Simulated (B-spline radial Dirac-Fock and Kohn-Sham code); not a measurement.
Photoelectron lines of Tb³⁺ at 1000 eV

System: terbium as Tb³⁺ in the configuration [Xe] 4f6 6s2 (not the ground configuration).

Model: Dirac-Hartree-Slater photoionisation with all multipoles and Dirac-Fock thresholds. Program: a radial B-spline solver. The asymmetry parameter β is from the dipole term alone. Kinetic energies are from the vacuum level. Open shells are spread statistically over j, without multiplet splitting.

```csv
subshell,electrons,binding (eV),kinetic (eV),σ (kb),β
4s,2,472.0,528.0,40.2,1.95
4p1/2,2,391.9,608.1,44.3,1.49
4p3/2,4,357.0,643.0,106,1.48
4d3/2,4,223.7,776.3,136,1.18
4d5/2,6,217.3,782.7,200,1.24
4f5/2,2.57,65.22,934.8,35.6,1.07
4f7/2,3.43,64.27,935.7,45.9,1.07
5s,2,102.4,897.6,8.78,1.95
5p1/2,2,75.41,924.6,8.48,1.64
5p3/2,4,69.63,930.4,18.9,1.61
6s,2,29.23,970.8,1.71,1.96
```

Branching ratios of the spin-orbit partners (statistical value in brackets): 4p 2.38 (2.00), 4d 1.47 (1.50), 4f 1.29 (1.33), 5p 2.23 (2.00).

Values without a named source are computed, but for edge energies of neutral atoms, which are taken from tables.
